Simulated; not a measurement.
# A barrier at the coupled-cluster level

Start structure (CH$_{4}$BFO$_{2}$, closed shell), relaxed at PBE0-D4/def2-TZVP:

```csv
atom,x (Å),y (Å),z (Å)
B1,-0.7795,0.4567,-0.5835
O2,-0.0230,-0.5443,-0.0749
C3,1.0496,-0.3104,0.8171
O4,-1.8001,0.1977,-1.4360
H5,-1.8948,-0.7414,-1.6098
F6,-0.5510,1.7311,-0.2668
H7,0.8566,-0.8447,1.7493
H8,1.1734,0.7528,1.0310
H9,1.9689,-0.6974,0.3736
```

The step: CH₄BFO₂ ([CH3][O][B]([OH])[F]) → CH₄O ([CH3][OH]) + BOF (still joined by a long B–O bond); bonds formed: O2–H5; bonds broken: O4–H5; bonds weakened to dative contacts: B1–O2. Basis: def2-TZVPP and def2-QZVPP; cores frozen in the correlated methods. Extrapolation: Hartree–Fock as exp(−7.88 √X), correlation as X^−2.97. Energies below are by CCSD(T) at an estimated basis limit (MP2 extrapolated from triple and quadruple zeta, plus CCSD(T) − MP2 in triple zeta).

Task: What are the electronic barrier and the energy of the step, from the start structure to the end structure? (To be estimated.)

Result: By the calculation: Barrier 56.15 kcal/mol; step energy 46.21 kcal/mol (uphill); reverse barrier, their difference, 9.94 kcal/mol. Barrier and step energy count from the start structure, the reverse barrier from the end structure.

The saddle point: One imaginary mode of 1267i cm⁻¹.
```csv
pair,start (Å),saddle (Å),end (Å)
O2–H5,2.43,1.12,0.97
B1–O2,1.35,1.53,1.64
O4–H5,0.96,1.44,2.34
```

Zero-point energy (harmonic, PBE0-D4): ZPE is 40.88 kcal/mol at the start and 37.95 kcal/mol at the saddle, so the barrier goes from 56.15 to 53.23 kcal/mol.

T1 diagnostic: at most 0.015.

Labels in which every atom is bracketed show which atoms are joined, not bond orders.

For scale, one of the runs: CCSD(T)/def2-TZVPP, 211 basis functions, launched by `dft run in.yaml --threads 4 --pin off --events-out ev --progress --plain --max-ram 9574MiB`. The run took 110 s on 4 CPU threads of an Intel Xeon (shared host), with 3.3 GiB of host memory at its peak.
